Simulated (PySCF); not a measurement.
**Removing an electron from `N[Si@@H]([SiH3])C1CC1`**

C3H11NSi2.
Z-matrix (Å and degrees, PBE0-D3(BJ)/def2-SVP geometry), rows numbered from 1:
```
N 
Si  1  1.7423
Si  2  2.3468  1  107.29
C   2  1.8692  1  108.48  3   118.50
C   4  1.5095  2  119.30  1   -47.41
C   5  1.4915  4   60.47  2   110.15
H   1  1.0135  2  119.03  3    26.62
H   1  1.0150  2  119.19  3   165.74
H   2  1.5046  1  114.01  3  -120.51
H   3  1.4987  2  111.83  1   -60.90
H   3  1.4975  2  110.65  1    59.38
H   3  1.4972  2  110.07  1   179.01
H   4  1.0964  2  115.32  1   168.02
H   5  1.0933  4  118.00  6   108.82
H   5  1.0949  4  117.48  6  -107.33
H   6  1.0942  4  118.26  5   107.03
H   6  1.0935  4  117.67  5  -108.94
```

Level: wB97X-D/def2-SVPD (PySCF). Frontier orbitals with their largest atomic shares (Löwdin; up to four atoms above 4 %):

```
orbital  ε (eV)                             main atoms
 HOMO−3  -10.85     C4 28 %, C6 22 %, C5 12 %, Si3 9 %
 HOMO−2  -10.22     C5 28 %, N1 18 %, C4 17 %, C6 15 %
 HOMO−1   -9.39   Si2 18 %, Si3 18 %, N1 18 %, C4 16 %
   HOMO   -9.30                                      ?
   LUMO    1.70    Si2 23 %, Si3 18 %, N1 11 %, H8 9 %
 LUMO+1    2.20  Si3 46 %, H11 12 %, Si2 10 %, H10 8 %
 LUMO+2    2.33    Si3 30 %, Si2 23 %, H10 8 %, H9 7 %
```

Task: What vertical ionisation energy does ΔSCF give, and how far is −ε(HOMO) from it?

Result: ΔSCF: 9.42 eV (909 kJ/mol; threshold wavelength 132 nm); ⟨S²⟩ of the doublet left behind is 0.758, against 0.75 for a pure doublet. −ε(HOMO) is 9.30 eV, 0.12 eV below it. For the exact functional −ε(HOMO) would equal the first vertical ionisation energy; wB97X-D (range-separated hybrid) comes within 0.12 eV of that here.

Task: On which atoms does the HOMO lie?

Result: N1 (silicon-bound nitrogen) 34 %, Si2 (SiH silicon) 18 %, H9 (Si–H hydrogen) 14 %, Si3 (SiH3 silicon) 8 %, so no atom holds as much as 40 %. The HOMO−1 lies 0.09 eV lower.

Task: Shift the occupied levels rigidly so that −ε(HOMO) equals the ΔSCF value. What binding energies result?

Result: The shift is +0.12 eV: HOMO 9.42, HOMO−1 9.51, HOMO−2 10.34, HOMO−3 10.97 eV. A rigid shift is only a rough guide to the deeper ionisations.

Task: With α = 99.4 au, estimate the like-pair dispersion coefficient by London's formula C6 = (3/4)α²I.

Result: I = 0.3463 Eh, so C6 ≈ 2570 au, a rough estimate.

Task: What total energies stand behind the ΔSCF value?

Result: E(N) = -754.31344 Eh and E(N − 1) = -753.96710 Eh at the same geometry, 0.34634 Eh apart.

Task: How many of the 10 lowest singlet excitations (vertical TDDFT, same level) lie below the ionisation energy?

Result: All 10; they run from 6.37 to 8.12 eV.

The structure is a single PBE0-D3(BJ)/def2-SVP conformer in the gas phase; no vibrational or solvent corrections.

Note: wB97X-D ran without an empirical dispersion term, which enters the total energy and its gradient alone.

Time and hardware: the TDDFT wB97X-D/def2-SVPD run behind this (17 atoms in its input) took 3.7 min of wall time on one thread (processor not recorded).
